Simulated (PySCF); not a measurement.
Someone meant to run PBE0/def2-SVPD, IEF-PCM(water) in PySCF on bismuth atom (Bi), quartet (core potentials on Bi).

The PySCF input:
```python
from pyscf import gto, scf, dft, solvent

mol = gto.Mole()
mol.atom = '''
    Bi    0.00000000    0.00000000    0.00000000
'''
mol.basis = 'def2-svpd'
mol.ecp = {'Bi': 'def2-svpd'}
mol.spin = 3
mol.verbose = 4
mol.build()

mf = dft.UKS(mol)
mf.xc = 'pbe0'
mf.PCM()
mf.kernel()
```

It wrote (shortened):

```
PySCF version 2.14.0

[INPUT] verbose = 4
[INPUT] num. atoms = 1
[INPUT] num. electrons = 23
[INPUT] charge = 0
[INPUT] spin (= nelec alpha-beta = 2S) = 3
[INPUT] symmetry False subgroup None
[INPUT] Mole.unit = angstrom
[INPUT] Symbol           X                Y                Z      unit          X                Y                Z       unit  Magmom
[INPUT]  1 Bi     0.000000000000   0.000000000000   0.000000000000 AA    0.000000000000   0.000000000000   0.000000000000 Bohr   0.0

nuclear repulsion = 0
number of shells = 12
number of NR pGTOs = 67
number of NR cGTOs = 32
basis = def2-svpd
ecp = {'Bi': 'def2-svpd'}

******** <class 'pyscf.dft.uks.UKS'> ********
method = UKS
initial guess = minao
damping factor = 0
level_shift factor = 0
DIIS = <class 'pyscf.scf.diis.CDIIS'>
diis_start_cycle = 1
diis_space = 8
diis_damp = 0
SCF conv_tol = 1e-09
SCF conv_tol_grad = None
SCF max_cycles = 50
direct_scf = True
direct_scf_tol = 1e-13
number electrons alpha = 13  beta = 10
XC library pyscf.dft.libxc version 7.1.2
    S. Lehtola, C. Steigemann, M. J. T. Oliveira, and M. A. L. Marques,  SoftwareX 7, 1–5 (2018)
XC functionals = pbe0
    C. Adamo and V. Barone,  J. Chem. Phys. 110, 6158 (1999)
    M. Ernzerhof and G. E. Scuseria,  J. Chem. Phys. 110, 5029 (1999)
radial grids:
    Treutler-Ahlrichs [JCP 102, 346 (1995); DOI:10.1063/1.469408] (M4) radial grids

becke partition: Becke, JCP 88, 2547 (1988); DOI:10.1063/1.454033
pruning grids: <function nwchem_prune>
grids dens level: 3
symmetrized grids: False
atomic radii adjust function: <function treutler_atomic_radii_adjust>
small_rho_cutoff = 0
Set gradient conv threshold to 3.16228e-05
tot grids = 23448
init E= -188.047264554082

cycle= 1 E= -214.053040618663  delta_E=  -26  |g|= 1.09  |ddm|= 9.23
cycle= 2 E= -214.404174323929  delta_E= -0.351  |g|= 0.752  |ddm|=  4.2
cycle= 3 E= -214.613497624762  delta_E= -0.209  |g|= 0.0134  |ddm|=  1.2
cycle= 4 E= -214.613646215656  delta_E= -0.000149  |g|= 0.00168  |ddm|= 0.0575
cycle= 5 E= -214.613648204819  delta_E= -1.99e-06  |g|= 0.000236  |ddm|= 0.0061
cycle= 6 E= -214.61364823797  delta_E= -3.32e-08  |g|= 6.99e-06  |ddm|= 0.00062
cycle= 7 E= -214.613648238011  delta_E= -4.12e-11  |g|= 3.76e-07  |ddm|= 3.17e-05
Extra cycle  E= -214.613648238011  delta_E= 5.68e-14  |g|= 2.31e-07  |ddm|= 1.85e-06
converged SCF energy = -214.613648238011  <S^2> = 3.7521056  2S+1 = 4.0010527
```

Problem. Find the mistake and give the fix.

Solution. mf.PCM() returns a new object, which wasn't kept. The run ends without an error, but with the wrong result: -214.61365 Eh against -214.61376 Eh for the correct input (0.067 kcal/mol). Mend: mf = mf.PCM().
```diff
 mf.xc = 'pbe0'
-mf.PCM()
+mf = mf.PCM()
+mf.with_solvent.method = 'IEF-PCM'
+mf.with_solvent.eps = 78.3553
 mf.kernel()
```
